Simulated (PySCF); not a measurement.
## AcO from Hartree–Fock to correlated methods

State: doublet, about 0.2 electrons in the 5f shell (Mulliken). Set-up: PySCF, spin-free X2C with a Gaussian nucleus, basis sets Ac ANO-RCC-VDZP, O ANO-RCC-VDZP. De refers to Ac (6d1 7s2) + O in their high-spin ground configurations, without counterpoise correction. The functionals are run spin-unrestricted. A positive dipole means Ac(−)O(+).

```
      Level  Re (Å)  ωe (cm⁻¹)  De (eV)  μ (D)  CPU s a point (SCF and correlation, without the integrals)
        UHF   1.951        792      n/a  -6.04                                                         1.7
    UHF-MP2   1.986        734      n/a    n/a                                                         2.7
UHF-SCS-MP2   1.985        737      n/a    n/a                                                         n/a
        PBE   1.983        735     7.36  -5.18                                                         5.4
     PBEsol   1.971        750     7.74  -5.11                                                           4
     r²SCAN   1.973        754     7.00  -5.26                                                         5.8
       PBE0   1.958        773     6.77  -5.48                                                         9.5
    r²SCAN0   1.955        781     6.49  -5.56                                                         7.2
    LC-ωPBE   1.946        800     7.15  -5.53                                                          72
```

What does a quarter of exact exchange do here, going from PBE to PBE0?

PBE0 less PBE: -2.5 pm in Re, +5.2 % in ωe, -0.59 eV in De. Exact exchange removes part of the self-interaction that spreads semilocal densities, and in most molecules shortens and stiffens the bond and lowers De.

What does second-order correlation do here, going from UHF to UHF-MP2?

UHF-MP2 less UHF: +3.5 pm in Re, -7.3 % in ωe. Correlation nearly always deepens the well. The bond lengthens, as in strong covalent bonds, where excitations into antibonding orbitals dominate.

Correlated steps freeze 35 core orbitals. These are scalar-relativistic numbers at best; spin–orbit coupling would shift them, the dissociation energy most. The state is the lowest single determinant that the PBE0 search found; with open d or f shells the true ground state can be another one.

The whole job (state search and all levels along the bond) took about 22 min on 2 threads of Arm Neoverse V2 (shared host), peak memory 3.1 GiB.
